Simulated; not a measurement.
Reactions of `[BH2][SnH]([CH3])[SiH3]`.

Computed with an electronic-structure code on PBE0-D4/def2-TZVP structures; ΔE is electronic, products minus reactants. CCSD(T)/CBS is the MP2 limit (def2-TZVPP, def2-QZVPP) plus CCSD(T) − MP2 in def2-TZVPP, frozen cores. This one scheme is used for every species, atoms too. DFT in def2-TZVPP. No spin–orbit coupling; open shells (•) take unrestricted orbitals. Spin–orbit coupling would lower the free atoms: a little for B, C, Si; strongly for Sn. def2 core potentials past Kr. Bonds to As, Sn are less sure, by a few kJ/mol each and by 10 to 20 or more in all where they break to atoms, as the def2 sets lack core-valence functions. Scalar relativity is left out up to krypton. One conformer a species, not always the lowest.

```json
{"reaction": "`[BH2][SnH]([CH3])[SiH3]` + H₂ → `[CH3][SnH2][SiH3]` + BH₃", "MP2/CBS(def2) (kJ/mol)": "-17", "PBE-D4 (kJ/mol)": "-14", "B2PLYP (kJ/mol)": "-30", "CCSD(T)/CBS(def2) (kJ/mol)": "-21"}
{"reaction": "`[BH2][SnH]([CH3])[SiH3]` + `O[Si](O)(O)O` → `BO[Si](O)(O)O` + `[CH3][SnH2][SiH3]`", "MP2/CBS(def2) (kJ/mol)": "-136", "PBE-D4 (kJ/mol)": "-136", "B2PLYP (kJ/mol)": "-146", "CCSD(T)/CBS(def2) (kJ/mol)": "-136"}
{"reaction": "`[BH2][SnH]([CH3])[SiH3]` + `CO[AsH2]` → `CO[AsH][SiH3]` + `[BH2][SnH2][CH3]`", "MP2/CBS(def2) (kJ/mol)": "20", "PBE-D4 (kJ/mol)": "19", "B2PLYP (kJ/mol)": "16", "CCSD(T)/CBS(def2) (kJ/mol)": "19"}
{"reaction": "`[BH2][SnH]([CH3])[SiH3]` + `N=[CH][AlH2]` → `N=[C]([AlH2])[SiH3]` + `[BH2][SnH2][CH3]`", "MP2/CBS(def2) (kJ/mol)": "46", "PBE-D4 (kJ/mol)": "46", "B2PLYP (kJ/mol)": "42", "CCSD(T)/CBS(def2) (kJ/mol)": "45"}
{"reaction": "`[BH2][SnH]([CH3])[SiH3]` + NH₃ → `BN` + `[CH3][SnH2][SiH3]`", "MP2/CBS(def2) (kJ/mol)": "-151", "PBE-D4 (kJ/mol)": "-158", "B2PLYP (kJ/mol)": "-163", "CCSD(T)/CBS(def2) (kJ/mol)": "-151"}
{"reaction": "`[BH2][SnH]([CH3])[SiH3]` + NH₃ → `N[SiH3]` + `[BH2][SnH2][CH3]`", "MP2/CBS(def2) (kJ/mol)": "-6", "PBE-D4 (kJ/mol)": "7", "B2PLYP (kJ/mol)": "-14", "CCSD(T)/CBS(def2) (kJ/mol)": "-6"}
{"reaction": "`[BH2][SnH]([CH3])[SiH3]` + H₂ → `[BH2][SnH2][SiH3]` + CH₄", "MP2/CBS(def2) (kJ/mol)": "-33", "PBE-D4 (kJ/mol)": "-45", "B2PLYP (kJ/mol)": "-51", "CCSD(T)/CBS(def2) (kJ/mol)": "-41"}
{"reaction": "`[BH2][SnH]([CH3])[SiH3]` → B• + C• + 9 H• + Si• + Sn•", "MP2/CBS(def2) (kJ/mol)": "3940", "PBE-D4 (kJ/mol)": "3947", "B2PLYP (kJ/mol)": "3906", "CCSD(T)/CBS(def2) (kJ/mol)": "3972"}
{"reaction": "`[BH2][SnH]([CH3])[SiH3]` + CH₄ → `[CH3][SnH]([CH3])[SiH3]` + BH₃", "MP2/CBS(def2) (kJ/mol)": "13", "PBE-D4 (kJ/mol)": "28", "B2PLYP (kJ/mol)": "18", "CCSD(T)/CBS(def2) (kJ/mol)": "17"}
{"reaction": "`[BH2][SnH]([CH3])[SiH3]` + H₂ → `[BH2][SnH2][CH3]` + SiH₄", "MP2/CBS(def2) (kJ/mol)": "22", "PBE-D4 (kJ/mol)": "24", "B2PLYP (kJ/mol)": "5", "CCSD(T)/CBS(def2) (kJ/mol)": "15"}
```

Largest T1 diagnostic: 0.014, for B•.

Wall-clock times of runs on species here (2 to 14 atoms): PBE-D4/def2-TZVPP single point (18 runs), 0.1 to 5.5 s each on 2 to 4 threads, plus one NVIDIA H100 GPU for one of the runs; CCSD(T)/def2-TZVPP single point (18 runs), 0.1 s to 4.6 min each on 2 to 4 threads, plus one NVIDIA H100 GPU for 3 of the runs; PBE0-D4/def2-TZVP relaxation (18 runs), 0.15 s to 2.6 min each on 2 to 4 threads, plus one NVIDIA H100 GPU for one of the runs; PBE0-D4/def2-TZVP vibrational analysis (16 runs), 0.15 s to 13 min each on 2 to 4 threads. They ran on various AMD EPYC, Arm Neoverse and Intel Xeon processors (where recorded). Some hosts and some GPUs were shared, so the times are rough. The program was a development build.
